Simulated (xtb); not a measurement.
xtb input (GFN2-xTB):

```bash
xtb mol.xyz --gfn 2 --sp --chrg -1 --uhf 1
```
mol.xyz:
```
3

Si    -0.00185614    -0.01051912     1.30157599
Br     1.05563279    -1.54255219    -0.27129398
Br    -1.05489034     1.54675983    -0.24933642
```

Output:

```
-----------------------------------------------------------
     |                   =====================                   |
     |                           x T B                           |
     |                   =====================                   |
     |                         S. Grimme                         |
     |          Mulliken Center for Theoretical Chemistry        |
     |                    University of Bonn                     |
      -----------------------------------------------------------

   xtb is free software: you can redistribute it and/or modify it under
   the terms of the GNU Lesser General Public License as published by
   the Free Software Foundation, either version 3 of the License, or
   (at your option) any later version.

   xtb is distributed in the hope that it will be useful,
   but WITHOUT ANY WARRANTY; without even the implied warranty of
   MERCHANTABILITY or FITNESS FOR A PARTICULAR PURPOSE.  See the
   GNU Lesser General Public License for more details.

   Cite this work as:
   * C. Bannwarth, E. Caldeweyher, S. Ehlert, A. Hansen, P. Pracht,
     J. Seibert, S. Spicher, S. Grimme, WIREs Comput. Mol. Sci., 2020, 11,
     e01493. DOI: 10.1002/wcms.1493

   for GFN2-xTB:
   * C. Bannwarth, S. Ehlert and S. Grimme., J. Chem. Theory Comput., 2019,
     15, 1652-1671. DOI: 10.1021/acs.jctc.8b01176
   for GFN1-xTB:
   * S. Grimme, C. Bannwarth, P. Shushkov, J. Chem. Theory Comput., 2017,
     13, 1989-2009. DOI: 10.1021/acs.jctc.7b00118
   for GFN0-xTB:
   * P. Pracht, E. Caldeweyher, S. Ehlert, S. Grimme, ChemRxiv, 2019, preprint.
     DOI: 10.26434/chemrxiv.8326202.v1
   for GFN-FF:
   * S. Spicher and S. Grimme, Angew. Chem. Int. Ed., 2020, 59, 15665-15673.
     DOI: 10.1002/anie.202004239

   for ALPB and GBSA implicit solvation:
   * S. Ehlert, M. Stahn, S. Spicher, S. Grimme, J. Chem. Theory Comput.,
     2021, 17, 4250-4261. DOI: 10.1021/acs.jctc.1c00471

   for ddCOSMO and CPCM-X implicit solvation:
   * M. Stahn, S. Ehlert, S. Grimme, J. Phys. Chem. A,
     2023, XX, XXXX-XXXX. DOI: 10.1021/acs.jpca.3c04382

   for DFT-D4:
   * E. Caldeweyher, C. Bannwarth and S. Grimme, J. Chem. Phys., 2017,
     147, 034112. DOI: 10.1063/1.4993215
   * E. Caldeweyher, S. Ehlert, A. Hansen, H. Neugebauer, S. Spicher,
     C. Bannwarth and S. Grimme, J. Chem. Phys., 2019, 150, 154122.
     DOI: 10.1063/1.5090222
   * E. Caldeweyher, J.-M. Mewes, S. Ehlert and S. Grimme, Phys. Chem. Chem. Phys.
     2020, 22, 8499-8512. DOI: 10.1039/D0CP00502A

   for sTDA-xTB:
   * S. Grimme and C. Bannwarth, J. Chem. Phys., 2016, 145, 054103.
     DOI: 10.1063/1.4959605

   in the mass-spec context:
   * V. Asgeirsson, C. Bauer and S. Grimme, Chem. Sci., 2017, 8, 4879.
[...]
        15                          0.1643797               4.4730
       ...                                ...                  ...
        27                          0.6840655              18.6144
      -------------------------------------------------------------
                  HL-Gap            0.0719775 Eh            1.9586 eV
             Fermi-level           -0.0879076 Eh           -2.3921 eV

 SCC (total)                   0 d,  0 h,  0 min,  0.007 sec
 SCC setup                      ...        0 min,  0.000 sec (  2.420%)
 Dispersion                     ...        0 min,  0.000 sec (  0.647%)
 classical contributions        ...        0 min,  0.000 sec (  0.501%)
 integral evaluation            ...        0 min,  0.001 sec ( 16.085%)
 iterations                     ...        0 min,  0.004 sec ( 53.153%)
 molecular gradient             ...        0 min,  0.002 sec ( 22.747%)
 printout                       ...        0 min,  0.000 sec (  4.048%)

         :::::::::::::::::::::::::::::::::::::::::::::::::::::
         ::                     SUMMARY                     ::
         :::::::::::::::::::::::::::::::::::::::::::::::::::::
         :: total energy             -10.137471161431 Eh    ::
         :: gradient norm              0.015994952126 Eh/a0 ::
         :: HOMO-LUMO gap              1.958607169456 eV    ::
         ::.................................................::
         :: SCC energy               -10.140172188416 Eh    ::
         :: -> isotropic ES            0.147278624798 Eh    ::
         :: -> anisotropic ES         -0.009420004129 Eh    ::
         :: -> anisotropic XC         -0.007765236785 Eh    ::
         :: -> dispersion             -0.002788719017 Eh    ::
         :: repulsion energy           0.002701026986 Eh    ::
         :: add. restraining           0.000000000000 Eh    ::
         :: total charge              -1.000000000000 e     ::
         :::::::::::::::::::::::::::::::::::::::::::::::::::::

           -------------------------------------------------
          |                Property Printout                |
           -------------------------------------------------

    * Orbital Energies and Occupations

         #    Occupation            Energy/Eh            Energy/eV
      -------------------------------------------------------------
         1        2.0000           -0.6360669             -17.3083
         2        2.0000           -0.6355497             -17.2942
         3        2.0000           -0.3898622             -10.6087
         4        2.0000           -0.2222708              -6.0483
         5        2.0000           -0.2100213              -5.7150
         6        2.0000           -0.2098610              -5.7106
         7        2.0000           -0.2058565              -5.6016
         8        2.0000           -0.2024141              -5.5080
         9        2.0000           -0.1721547              -4.6846
        10        1.0000           -0.0838177              -2.2808 (HOMO)
        11                         -0.0118402              -0.3222 (LUMO)
        12                         -0.0059052              -0.1607
Note: The following floating-point exceptions are signalling: IEEE_DENORMAL
normal termination of xtb
        13                          0.1308363               3.5602
        14                          0.1486640               4.0454
        15                          0.1643797               4.4730
        16                          0.2025326               5.5112
        17                          0.2397414               6.5237
        18                          0.2615909               7.1183
        19                          0.2623672               7.1394
        20                          0.2628531               7.1526
        21                          0.2636310               7.1738
       ...                                ...                  ...
        27                          0.6840655              18.6144
      -------------------------------------------------------------
                  HL-Gap            0.0719775 Eh            1.9586 eV
             Fermi-level           -0.0879076 Eh           -2.3921 eV

     #   Z          covCN         q      C6AA      α(0)
     1  14 Si       1.594     0.264   193.000    29.566
     2  35 Br       0.804    -0.632   203.063    22.975
     3  35 Br       0.804    -0.632   203.063    22.975

 Mol. C6AA /au·bohr⁶  :       1768.860198
 Mol. C8AA /au·bohr⁸  :     116515.138192
 Mol. α(0) /au        :         75.515100

Wiberg/Mayer (AO) data.
largest (>0.10) Wiberg bond orders for each atom

 ---------------------------------------------------------------------------
     #   Z sym  total        # sym  WBO       # sym  WBO       # sym  WBO
 ---------------------------------------------------------------------------
     1  14 Si   1.565 --     3 Br   0.782     2 Br   0.782
     2  35 Br   0.804 --     1 Si   0.782
     3  35 Br   0.804 --     1 Si   0.782
 ---------------------------------------------------------------------------

Topologies differ in total number of bonds
Writing topology from bond orders to xtbtopo.mol

molecular dipole:
                 x           y           z       tot (Debye)
 q only:       -0.002      -0.010       1.272
   full:       -0.001      -0.006       0.739       1.877
molecular quadrupole (traceless):
                xx          xy          yy          xz          yz          zz
 q only:       -0.288      11.040      -8.906       0.076      -0.131       9.194
  q+dip:        1.945      14.795      -9.604       0.111      -0.118       7.659
   full:        1.358      13.115      -8.880       0.097      -0.114       7.523

           -------------------------------------------------
          | TOTAL ENERGY              -10.137471161431 Eh   |
          | GRADIENT NORM               0.015994952126 Eh/α |
          | HOMO-LUMO GAP               1.958607169456 eV   |
           -------------------------------------------------

------------------------------------------------------------------------
------------------------------------------------------------------------
 total:
 SCF:
```
